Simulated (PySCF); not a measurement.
Level of theory: PBE-D3(BJ)/def2-TZVP // BP86-D3(BJ)/def2-SVP (PySCF). Gas-phase values, no solvent. One relaxed conformer stands for a flexible species; it need not be the lowest. 

Reference species: [W(OH)6] (neutral, multiplicity 1).

```json
{
 "coordination_number": "6",
 "mean_distance_from_the_central_atom_to_its_bonded_neighbours": "1.940 Å",
 "LUMO": "-3.47 eV"
}
```

Changed species: [W(OH)4(CH3)2] (2 of 6 OH replaced by CH3; the reference has 0 of 6 OH replaced by CH3).

What does the change do to the coordination number, mean distance from the central atom to its bonded neighbours and LUMO?

the coordination number hardly moves; the mean distance from the central atom to its bonded neighbours rises by 0.081 Å, to 2.021 Å; the LUMO rises by 0.54 eV, to -2.93 eV.
